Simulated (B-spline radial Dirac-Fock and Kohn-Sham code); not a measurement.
**Dipole and non-dipole photoemission parameters of No 5d3/2**

System: the No atom in the configuration [Rn] 5f14 7s2; threshold 164.8 eV (orbital energy of the model). Method: Dirac-Hartree-Slater photoionisation with a Latter tail; cross sections with all multipoles, angular parameters from the dipole term and its interference with E2. Computed with an atomic code on a B-spline grid.

Input file task.json (cfg lists n, l and occupation; rrms is the nuclear radius in fm):

```json
{"items": [{
  "Z": 102,
  "q": 0,
  "cfg": [[1, 0, 2], [2, 0, 2], [2, 1, 6], [3, 0, 2], [3, 1, 6], [3, 2, 10], [4, 0, 2], [4, 1, 6], [4, 2, 10], [4, 3, 14], [5, 0, 2], [5, 1, 6], [5, 2, 10], [5, 3, 14], [6, 0, 2], [6, 1, 6], [7, 0, 2]],
  "A": 259,
  "rrms": 5.8989,
  "do": "xps",
  "hv": [55.9, 60, 74.2, 80, 100.0, 120.0, 185.0, 200, 310.0, 407.0, 494.0, 813.0, 978.0, 1220.0, 1253.6, 1640.0, 1810.0, 2020.0, 3460.0, 4280.0, 5414.7, 6000, 8120.0, 8340.0, 9251.7, 10100.0, 11200.0, 12000, 12400.0, 14000.0]
}]}
```

Launch: `python xray2_run.py task.json out`

For linearly polarised light dσ/dΩ = σ/(4π) [1 + β P₂(cos θ) + (δ + γ cos²θ) sin θ cos φ], with θ from the polarisation vector and φ the angle between the beam and the projection of the electron momentum on the plane normal to the polarisation.

```
hν (eV)  σ (kb)       β       γ       δ
    185    1010  -0.223   0.017  -0.004
    200     840   0.547   0.015  -0.015
    310     129   0.792   0.076   0.026
    407    86.8  -0.786   0.203  -0.045
    494    88.4  -0.814  -0.133   0.068
    813    82.0   0.073   0.147   0.086
    978    72.0   0.345   0.227   0.057
   1220    57.8   0.612   0.235   0.026
 1253.6    56.1   0.641   0.231   0.023
   1640    39.6   0.888   0.144   0.003
   1810    34.3   0.964   0.103   0.000
   2020       ?       ?       ?       ?
   3460    10.9   1.306  -0.041   0.020
   4280    6.97   1.373   0.015   0.034
 5414.7    4.12   1.424   0.153   0.052
   6000    3.24   1.439   0.240   0.061
   8120    1.52   1.462   0.583   0.086
   8340    1.42   1.462   0.619   0.088
 9251.7    1.08   1.462   0.767   0.098
  10100   0.855   1.459   0.902   0.106
  11200   0.643   1.452   1.071   0.116
  12000   0.530   1.446   1.190   0.123
  12400   0.484   1.442   1.248   0.127
  14000   0.341   1.427   1.471   0.140
```

Task: Give the values at 2020 eV.

Result: σ = 28.9 kb, β = 1.040, γ = 0.057, δ = -0.001.
